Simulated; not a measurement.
Reactions of CHClFGeN, SMILES `N#[C][GeH]([F])[Cl]`.

Gas-phase electronic energies from the program, PBE0-D4/def2-TZVP geometries. CBS: MP2 limit from def2 TZ/QZ plus the TZ coupled-cluster correction, frozen cores. This one scheme is used for every species, atoms too. DFT in def2-TZVPP. No spin–orbit coupling; open shells (•) take unrestricted orbitals. Spin–orbit coupling would lower the free atoms: a little for Cl. Bonds to Br, Ge are less sure, by a few kJ/mol each and by 10 to 20 or more in all where they break to atoms, as the def2 sets lack core-valence functions. Scalar relativity is left out up to krypton. Each species was taken in one conformer, which may not be the lowest.

```csv
reaction,CCSD(T)/CBS(def2) (kcal/mol)
`N#[C][GeH]([F])[Cl]` + `[CH3][GeH2][GeH3]` → `[F][GeH]([Cl])[GeH3]` + `[CH3][GeH2][C]#N`,-6.5
`N#[C][GeH]([F])[Cl]` + `OCO` → `N#COCO` + `[F][GeH2][Cl]`,?
`N#[C][GeH]([F])[Cl]` + `OC(O)(F)Cl` → `N#[C][GeH]([F])[F]` + `OC(O)(Cl)Cl`,?
`N#[C][GeH]([F])[Cl]` + H–F → `[F][GeH]([F])[Cl]` + `C#N`,-13.3
`N#[C][GeH]([F])[Cl]` + difluoromethane → `N#CC(F)F` + `[F][GeH2][Cl]`,13.4
`N#[C][GeH]([F])[Cl]` + HBr → `[F][GeH]([Cl])[Br]` + `C#N`,-17.3
`N#[C][GeH]([F])[Cl]` + Cl• → `N#[C][Ge]([F])[Cl]`• + HCl,-15.6
```

Task: Fill in the missing values. (Best estimate.)

Result: the program gave: `N#[C][GeH]([F])[Cl]` + `OCO` → `N#COCO` + `[F][GeH2][Cl]`: +23.6 kcal/mol; `N#[C][GeH]([F])[Cl]` + `OC(O)(F)Cl` → `N#[C][GeH]([F])[F]` + `OC(O)(Cl)Cl`: +8.7 kcal/mol.

Largest T1 diagnostic: 0.015, for `N#[C][Ge]([F])[Cl]`•.

Wall-clock times of runs on species here (2 to 11 atoms): PBE0-D4/def2-TZVPP single point (19 runs), 0.15 to 7 s each; PBE0-D4/def2-TZVP vibrational analysis (17 runs), 1.2 s to 4.5 min each. They ran on 2 to 4 threads of various AMD EPYC, Arm Neoverse and Intel Xeon processors (where recorded). Some hosts were shared, so the times are rough. The program was a development build.
